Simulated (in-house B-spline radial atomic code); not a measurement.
Bh. Computed with a B-spline radial atomic code. Model: all-electron spherical atom, spin shells full or empty, radial basis limit, no spin-orbit coupling, Breit or QED, empty-state partial waves extrapolated as (l+1/2)^-4, RPA, G0W0 and static COHSEX of the highest shell as one setting changes (uncorrelated shells keep exact exchange).

Empty levels are discrete states of a finite basis, so the steps are uneven.

Without the two-electron picture change, core correlation of heavy ions comes too large.

Given: element Bh; charge 0; filled core Rn; hamiltonian one-electron scalar X2C; mean-field start PBE0; highest l of empty states 9; nuclear rms radius 5.9733 fm; lowest nl shells left uncorrelated 14; highest mean-field shell 7s down; box radius 40 bohr.

Shell: 5f 7 7, 6d 5 0, 7s 1 1 (electrons up and down).

| highest empty level kept (hartree) | RPA correlation energy (hartree) | G0W0 level (eV) | G0W0 minus most complete (meV) | COHSEX level (eV) | linearised minus solved G0W0 (meV) |
| --- | --- | --- | --- | --- | --- |
| 1 | -0.23819 | -8.0645 | 897.8 | -9.1472 | -2 |
| 2 | -0.39041 | -8.4414 | 520.9 | -9.852 | -4.5 |
| 3.5 | -0.7129 | -8.6689 | 293.3 | -10.263 | -6.7 |
| 6 | -1.0489 | -8.7979 | 164.4 | -10.546 | -8 |
| 10 | -1.3222 | -8.8784 | 83.9 | -10.74 | -8.9 |
| 18 | ? | ? | ? | ? | ? |
| 30 | -1.6845 | -8.9421 | 20.2 | -10.916 | -9.7 |
| 60 | -1.7838 | -8.9544 | 7.9 | -10.957 | -9.8 |
| 120 | -1.8334 | -8.9606 | 1.7 | -10.976 | -9.9 |
| 250 | -1.8447 | -8.9619 | 0.4 | -10.982 | -9.9 |
| 600 | ? | ? | ? | ? | ? |
| 2000 | -1.8477 | -8.9623 | 0 | -10.984 | -9.9 |

(1) What follows for highest empty level kept = 18?

(2) What follows for highest empty level kept = 600?

Answers

(1) RPA correlation energy -1.5577 hartree; G0W0 level -8.9239 eV; G0W0 minus most complete 38.3 meV; COHSEX level -10.86 eV; linearised minus solved G0W0 -9.4 meV.

(2) RPA correlation energy -1.847 hartree; G0W0 level -8.9622 eV; G0W0 minus most complete 0.1 meV; COHSEX level -10.983 eV; linearised minus solved G0W0 -9.9 meV.

Timing: 12 timed runs behind this needed 1.3 to 1.9 s of wall time each (median 1.6 s), on one thread of Intel Xeon 6975P-C (Granite Rapids). The hosts were shared with other jobs.
